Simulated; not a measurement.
**Nudged elastic band run: B2H9PSSi2**

input.yaml

```yaml
crystal:
  periodic: [false, false, false]
  atoms:
    - { symbol: B, position_ang: [0.696063, -2.223482, -1.566349] }
    - { symbol: Si, position_ang: [1.055391, -2.631468, 0.364198] }
    - { symbol: S, position_ang: [1.390271, -0.431584, -0.576587] }
    - { symbol: Si, position_ang: [-0.56254, 0.632322, -0.123441] }
    - { symbol: B, position_ang: [-0.749674, 2.51198, -0.683015] }
    - { symbol: P, position_ang: [-0.421779, 1.513445, 2.101182] }
    - { symbol: H, position_ang: [1.541893, -2.526973, -2.362208] }
    - { symbol: H, position_ang: [-0.45182, -2.082278, -1.894984] }
    - { symbol: H, position_ang: [0.056147, -2.432023, 1.48742] }
    - { symbol: H, position_ang: [2.400953, -2.985669, 0.961575] }
    - { symbol: H, position_ang: [-1.673219, -0.389776, -0.093908] }
    - { symbol: H, position_ang: [0.233944, 3.178034, -0.860741] }
    - { symbol: H, position_ang: [-1.844946, 3.009562, -0.659666] }
    - { symbol: H, position_ang: [0.114541, 2.831385, 1.74521] }
    - { symbol: H, position_ang: [-1.806924, 1.975927, 2.190614] }
magnetization:
  spin_polarized: true
basis:
  gaussian: { orbitals: "6-31G" }
hamiltonian:
  xc: pbe
neb:
  order_check: false
  images: 7
  f_tol: 0.05
  max_iterations: 38
  final_atoms:
    - { symbol: B, position_ang: [0.27581753, -2.13773918, -0.94704536] }
    - { symbol: Si, position_ang: [1.46271898, -2.29067838, 0.64918777] }
    - { symbol: S, position_ang: [1.47467127, -0.25079258, -0.64285703] }
    - { symbol: Si, position_ang: [-0.08969596, 1.24567275, 0.02491426] }
    - { symbol: B, position_ang: [-0.70018717, 2.62046253, -1.24336221] }
    - { symbol: P, position_ang: [-1.47566592, 0.34943934, 1.685642] }
    - { symbol: H, position_ang: [0.66308544, -2.57831422, -1.99238897] }
    - { symbol: H, position_ang: [-0.87911543, -1.87235517, -0.75087509] }
    - { symbol: H, position_ang: [1.07142851, -1.91523541, 2.06534166] }
    - { symbol: H, position_ang: [2.92147741, -2.68955944, 0.62532659] }
    - { symbol: H, position_ang: [-1.39267995, 1.64790964, -1.67097177] }
    - { symbol: H, position_ang: [0.12150065, 2.96438393, -2.05273158] }
    - { symbol: H, position_ang: [-1.40424405, 3.42983935, -0.68567704] }
    - { symbol: H, position_ang: [-0.43632911, -0.18364235, 2.55975353] }
    - { symbol: H, position_ang: [-1.63448118, 1.61001119, 2.40504326] }
  initial_path:
    images:
      - { positions_ang: [[0.696063, -2.223482, -1.566349], [1.055391, -2.631468, 0.364198], [1.390271, -0.431584, -0.576587], [-0.56254, 0.632322, -0.123441], [-0.749674, 2.51198, -0.683015], [-0.421779, 1.513445, 2.101182], [1.541893, -2.526973, -2.362208], [-0.45182, -2.082278, -1.894984], [0.056147, -2.432023, 1.48742], [2.400953, -2.985669, 0.961575], [-1.673219, -0.389776, -0.093908], [0.233944, 3.178034, -0.860741], [-1.844946, 3.009562, -0.659666], [0.114541, 2.831385, 1.74521], [-1.806924, 1.975927, 2.190614]] }
      - { positions_ang: [[0.63821036, -2.37325521, -1.50291035], [1.11293449, -2.44490751, 0.31262611], [1.44241639, -0.27772324, -0.51859369], [-0.5052228, 0.66862883, -0.08652358], [-0.73620324, 2.51636803, -0.69142021], [-0.51586194, 1.33976678, 2.12670294], [1.39987497, -2.81613199, -2.23582893], [-0.49162182, -2.16193111, -1.84586461], [0.1602484, -2.31941883, 1.4690701], [2.44756278, -2.87242428, 0.82722558], [-1.58138302, 0.01637517, -0.30771443], [0.22698603, 3.16238841, -0.95076197], [-1.8352877, 3.02579407, -0.64717154], [0.08201478, 2.62391281, 1.91989136], [-1.86636668, 1.86196006, 2.16057322]] }
      - { positions_ang: [[0.58035773, -2.52302841, -1.4394717], [1.17047797, -2.25834701, 0.26105422], [1.49456178, -0.12386248, -0.46060038], [-0.4479056, 0.70493566, -0.04960615], [-0.72273249, 2.52075607, -0.69982541], [-0.60994488, 1.16608857, 2.15222387], [1.25785694, -3.10529099, -2.10944987], [-0.53142365, -2.24158423, -1.79674522], [0.26434981, -2.20681466, 1.45072019], [2.49417255, -2.75917956, 0.69287617], [-1.48954703, 0.42252634, -0.52152086], [0.22002807, 3.14674282, -1.04078294], [-1.8256294, 3.04202614, -0.63467708], [0.04948855, 2.41644062, 2.09457271], [-1.92580936, 1.74799312, 2.13053244]] }
      - { positions_ang: [[0.52250509, -2.67280162, -1.37603305], [1.22802146, -2.07178652, 0.20948234], [1.54670717, 0.02999829, -0.40260707], [-0.3905884, 0.74124249, -0.01268873], [-0.70926173, 2.5251441, -0.70823062], [-0.70402782, 0.99241035, 2.17774481], [1.11583892, -3.39444998, -1.9830708], [-0.57122547, -2.32123734, -1.74762583], [0.36845121, -2.09421049, 1.43237029], [2.54078233, -2.64593484, 0.55852675], [-1.39771105, 0.82867751, -0.73532729], [0.2130701, 3.13109722, -1.1308039], [-1.8159711, 3.05825821, -0.62218262], [0.01696233, 2.20896843, 2.26925407], [-1.98525204, 1.63402619, 2.10049167]] }
      - { positions_ang: [[0.46465246, -2.82257482, -1.3125944], [1.28556494, -1.88522603, 0.15791045], [1.59885255, 0.18385905, -0.34461376], [-0.33327119, 0.77754933, 0.02422869], [-0.69579097, 2.52953213, -0.71663583], [-0.79811076, 0.81873214, 2.20326574], [0.97382089, -3.68360898, -1.85669174], [-0.61102729, -2.40089046, -1.69850644], [0.47255261, -1.98160632, 1.41402039], [2.5873921, -2.53269013, 0.42417734], [-1.30587506, 1.23482868, -0.94913371], [0.20611213, 3.11545163, -1.22082487], [-1.8063128, 3.07449028, -0.60968817], [-0.01556389, 2.00149624, 2.44393542], [-2.04469472, 1.52005925, 2.07045089]] }
      - { positions_ang: [[0.41744373, -2.65136591, -1.22120714], [1.32985345, -1.98658911, 0.28072978], [1.56780723, 0.07519614, -0.41917458], [-0.27237739, 0.89458018, 0.02440009], [-0.69689002, 2.55226473, -0.84831743], [-0.96749955, 0.70140894, 2.07385981], [0.89613703, -3.40728529, -1.89061605], [-0.67804933, -2.26875664, -1.4615986], [0.62227159, -1.96501359, 1.5768507], [2.67091343, -2.57190745, 0.47446465], [-1.32757628, 1.33809892, -1.12959323], [0.18495926, 3.0776847, -1.42880155], [-1.70579561, 3.16332755, -0.62868539], [-0.1207552, 1.45521159, 2.47288995], [-1.94214134, 1.54254723, 2.15409898]] }
      - { positions_ang: [[0.37023499, -2.480157, -1.12981988], [1.37414196, -2.0879522, 0.40354911], [1.53676191, -0.03346677, -0.49373539], [-0.21148358, 1.01161104, 0.02457148], [-0.69798907, 2.57499733, -0.97999902], [-1.13688834, 0.58408574, 1.94445387], [0.81845316, -3.1309616, -1.92454036], [-0.74507136, -2.13662282, -1.22469077], [0.77199056, -1.94842086, 1.73968102], [2.75443476, -2.61112478, 0.52475197], [-1.34927751, 1.44136916, -1.31005274], [0.16380639, 3.03991778, -1.63677823], [-1.60527843, 3.25216482, -0.6476826], [-0.2259465, 0.90892694, 2.50184447], [-1.83958795, 1.56503522, 2.23774708]] }
      - { positions_ang: [[0.32302626, -2.30894809, -1.03843262], [1.41843047, -2.18931529, 0.52636844], [1.50571659, -0.14212967, -0.56829621], [-0.15058977, 1.1286419, 0.02474287], [-0.69908812, 2.59772993, -1.11168062], [-1.30627713, 0.46676254, 1.81504793], [0.7407693, -2.85463791, -1.95846466], [-0.81209339, -2.00448899, -0.98778293], [0.92170953, -1.93182814, 1.90251134], [2.83795608, -2.65034211, 0.57503928], [-1.37097873, 1.5446394, -1.49051226], [0.14265352, 3.00215085, -1.8447549], [-1.50476124, 3.34100208, -0.66667982], [-0.33113781, 0.3626423, 2.530799], [-1.73703457, 1.58752321, 2.32139517]] }
      - { positions_ang: [[0.27581753, -2.13773918, -0.94704536], [1.46271898, -2.29067838, 0.64918777], [1.47467127, -0.25079258, -0.64285703], [-0.08969596, 1.24567275, 0.02491426], [-0.70018717, 2.62046253, -1.24336221], [-1.47566592, 0.34943934, 1.685642], [0.66308544, -2.57831422, -1.99238897], [-0.87911543, -1.87235517, -0.75087509], [1.07142851, -1.91523541, 2.06534166], [2.92147741, -2.68955944, 0.62532659], [-1.39267995, 1.64790964, -1.67097177], [0.12150065, 2.96438393, -2.05273158], [-1.40424405, 3.42983935, -0.68567704], [-0.43632911, -0.18364235, 2.55975353], [-1.63448118, 1.61001119, 2.40504326]] }
```

Run as:

```bash
$ dft run input.yaml --threads 2 --pin off --max-ram 3072MiB --backend cpu --events-out ev --progress --plain --runs-dir out
```

Output, in part (warnings, iteration lines):

```
NEB end point (image 0): max|allowed force component| = 1.366e-2 eV/Å (the criterion of neb.relax_end_points is 1.000e-2)
NEB end point (image 8): max|allowed force component| = 1.344e-2 eV/Å (the criterion of neb.relax_end_points is 1.000e-2)
NEB iter   1: max|band force component| = 1.251e1 eV/Å  barrier→ = 4.2069 eV  barrier← = 4.0924 eV  Δτ_max = 0.1975 Å  (292 SCF iters)
NEB iter   2: max|band force component| = 4.401e0 eV/Å  barrier→ = 1.6884 eV  barrier← = 1.5739 eV  Δτ_max = 0.1973 Å  (216 SCF iters)
NEB iter   3: max|band force component| = 1.440e0 eV/Å  barrier→ = 1.1526 eV  barrier← = 1.0381 eV  Δτ_max = 0.1971 Å  (210 SCF iters)
NEB iter   4: max|band force component| = 6.520e-1 eV/Å  barrier→ = 0.9492 eV  barrier← = 0.8347 eV  Δτ_max = 0.1784 Å  (203 SCF iters)
NEB iter   5: max|band force component| = 5.959e-1 eV/Å  barrier→ = 0.8519 eV  barrier← = 0.7374 eV  Δτ_max = 0.1966 Å  (199 SCF iters)
NEB iter   6: max|band force component| = 5.891e-1 eV/Å  barrier→ = 0.7632 eV  barrier← = 0.6487 eV  Δτ_max = 0.1697 Å  (197 SCF iters)
NEB iter   7: max|band force component| = 3.380e-1 eV/Å  barrier→ = 0.7267 eV  barrier← = 0.6122 eV  CI = image 4  Δτ_max = 0.1991 Å  (196 SCF iters)
NEB iter   8: max|band force component| = 3.218e-1 eV/Å  barrier→ = 0.7519 eV  barrier← = 0.6374 eV  CI = image 4  Δτ_max = 0.0991 Å  (198 SCF iters)
NEB iter   9: max|band force component| = 2.105e-1 eV/Å  barrier→ = 0.7469 eV  barrier← = 0.6324 eV  CI = image 4  Δτ_max = 0.0907 Å  (195 SCF iters)
NEB iter  10: max|band force component| = 1.336e-1 eV/Å  barrier→ = 0.7410 eV  barrier← = 0.6266 eV  CI = image 4  Δτ_max = 0.1113 Å  (200 SCF iters)
NEB iter  11: max|band force component| = 1.843e-1 eV/Å  barrier→ = 0.7373 eV  barrier← = 0.6229 eV  CI = image 4  Δτ_max = 0.0555 Å  (198 SCF iters)
NEB iter  12: max|band force component| = 9.068e-2 eV/Å  barrier→ = 0.7342 eV  barrier← = 0.6198 eV  CI = image 4  Δτ_max = 0.1111 Å  (196 SCF iters)
NEB iter  13: max|band force component| = 9.569e-2 eV/Å  barrier→ = 0.7293 eV  barrier← = 0.6148 eV  CI = image 4  Δτ_max = 0.0555 Å  (196 SCF iters)
NEB iter  14: max|band force component| = 1.014e-1 eV/Å  barrier→ = 0.7261 eV  barrier← = 0.6116 eV  CI = image 4  Δτ_max = 0.0277 Å  (191 SCF iters)
NEB iter  15: max|band force component| = 5.944e-2 eV/Å  barrier→ = 0.7243 eV  barrier← = 0.6098 eV  CI = image 4  Δτ_max = 0.0277 Å  (180 SCF iters)
NEB iter  16: max|band force component| = 6.573e-2 eV/Å  barrier→ = 0.7225 eV  barrier← = 0.6080 eV  CI = image 4  Δτ_max = 0.0138 Å  (184 SCF iters)
NEB iter  17: max|band force component| = 6.611e-2 eV/Å  barrier→ = 0.7215 eV  barrier← = 0.6070 eV  CI = image 4  Δτ_max = 0.0138 Å  (177 SCF iters)
NEB iter  18: max|band force component| = 5.133e-2 eV/Å  barrier→ = 0.7205 eV  barrier← = 0.6061 eV  CI = image 4  Δτ_max = 0.0138 Å  (176 SCF iters)
NEB iter  19: max|band force component| = 6.196e-2 eV/Å  barrier→ = 0.7196 eV  barrier← = 0.6051 eV  CI = image 4  Δτ_max = 0.0138 Å  (175 SCF iters)
NEB iter  20: max|band force component| = 5.658e-2 eV/Å  barrier→ = 0.7185 eV  barrier← = 0.6041 eV  CI = image 4  Δτ_max = 0.0277 Å  (175 SCF iters)
NEB iter  21: max|band force component| = 7.388e-2 eV/Å  barrier→ = 0.7165 eV  barrier← = 0.6020 eV  CI = image 4  Δτ_max = 0.0554 Å  (174 SCF iters)
NEB iter  22: max|band force component| = 6.861e-2 eV/Å  barrier→ = 0.7122 eV  barrier← = 0.5978 eV  CI = image 4  Δτ_max = 0.0554 Å  (189 SCF iters)
NEB iter  23: max|band force component| = 9.648e-2 eV/Å  barrier→ = 0.7077 eV  barrier← = 0.5932 eV  CI = image 4  Δτ_max = 0.0277 Å  (188 SCF iters)
NEB iter  24: max|band force component| = 1.159e-1 eV/Å  barrier→ = 0.7054 eV  barrier← = 0.5909 eV  CI = image 4  Δτ_max = 0.0138 Å  (181 SCF iters)
NEB iter  25: max|band force component| = 8.458e-2 eV/Å  barrier→ = 0.7042 eV  barrier← = 0.5897 eV  CI = image 4  Δτ_max = 0.0277 Å  (177 SCF iters)
NEB iter  26: max|band force component| = 9.627e-2 eV/Å  barrier→ = 0.7016 eV  barrier← = 0.5871 eV  CI = image 4  Δτ_max = 0.0554 Å  (179 SCF iters)
NEB iter  27: max|band force component| = 1.168e-1 eV/Å  barrier→ = 0.6959 eV  barrier← = 0.5814 eV  CI = image 4  Δτ_max = 0.1109 Å  (190 SCF iters)
NEB iter  28: max|band force component| = 1.645e-1 eV/Å  barrier→ = 0.6823 eV  barrier← = 0.5678 eV  CI = image 4  Δτ_max = 0.1110 Å  (185 SCF iters)
NEB iter  29: max|band force component| = 2.218e-1 eV/Å  barrier→ = 0.6647 eV  barrier← = 0.5502 eV  CI = image 4  Δτ_max = 0.1112 Å  (193 SCF iters)
NEB iter  30: max|band force component| = 1.943e-1 eV/Å  barrier→ = 0.6415 eV  barrier← = 0.5270 eV  CI = image 4  Δτ_max = 0.1114 Å  (190 SCF iters)
NEB iter  31: max|band force component| = 2.414e-1 eV/Å  barrier→ = 0.6138 eV  barrier← = 0.4993 eV  CI = image 4  Δτ_max = 0.1113 Å  (187 SCF iters)
NEB iter  32: max|band force component| = 5.526e-1 eV/Å  barrier→ = 0.5801 eV  barrier← = 0.4656 eV  CI = image 4  Δτ_max = 0.0555 Å  (188 SCF iters)
NEB iter  33: max|band force component| = 3.150e-1 eV/Å  barrier→ = 0.5603 eV  barrier← = 0.4458 eV  CI = image 4  Δτ_max = 0.1110 Å  (188 SCF iters)
NEB iter  34: max|band force component| = 3.502e-1 eV/Å  barrier→ = 0.5169 eV  barrier← = 0.4024 eV  CI = image 4  Δτ_max = 0.2000 Å  (185 SCF iters)
NEB iter  35: max|band force component| = 5.504e-1 eV/Å  barrier→ = 0.4993 eV  barrier← = 0.3848 eV  CI = image 4  Δτ_max = 0.0998 Å  (188 SCF iters)
NEB iter  36: max|band force component| = 1.358e-1 eV/Å  barrier→ = 0.4718 eV  barrier← = 0.3573 eV  CI = image 4  Δτ_max = 0.2000 Å  (180 SCF iters)
NEB iter  37: max|band force component| = 1.706e-1 eV/Å  barrier→ = 0.4665 eV  barrier← = 0.3520 eV  CI = image 4  Δτ_max = 0.0987 Å  (188 SCF iters)
NEB iter  38: max|band force component| = 1.225e-1 eV/Å  barrier→ = 0.4650 eV  barrier← = 0.3506 eV  CI = image 4  Δτ_max = 0.0952 Å  (186 SCF iters)
Error: NEB band did not converge after 38 iterations: max|band force component| = 1.22e-1 eV/Å (threshold 5.0e-2); raise `neb.max_iterations` in a new run, which can start from the last band evaluated (`neb.initial_path`, with `crystal.atoms` and `neb.final_atoms` set to its first and last images), …
```

It did not converge within its limit. The band didn't meet its force threshold, so its energies are provisional: the largest band force was still 0.12 eV/Å, and over the last iterations the top stayed at 0.47 eV. The orbitals stay closed-shell, which can raise the energy where a bond breaks towards radicals; this wasn't checked here. Limits of this set-up: no polarisation functions.

Final band (atoms are numbered from 1 in the order of the input):

```csv
image,path coordinate (Å),energy (eV),Si4–H11 (Å),B5–H11 (Å)
0,0.00,0.00,1.51,3.10
1,0.94,0.03,1.51,3.06
2,1.89,0.09,1.52,2.97
3,2.83,0.22,1.52,2.66
4,3.78,0.47,1.61,1.90
5,4.70,0.18,1.97,1.31
6,5.63,0.13,2.10,1.28
7,6.55,0.12,2.23,1.26
8,7.48,0.11,2.18,1.27
```

Run time: 17 min on 2 threads of Arm Neoverse V2 (shared host), peak memory 0.2 GiB.
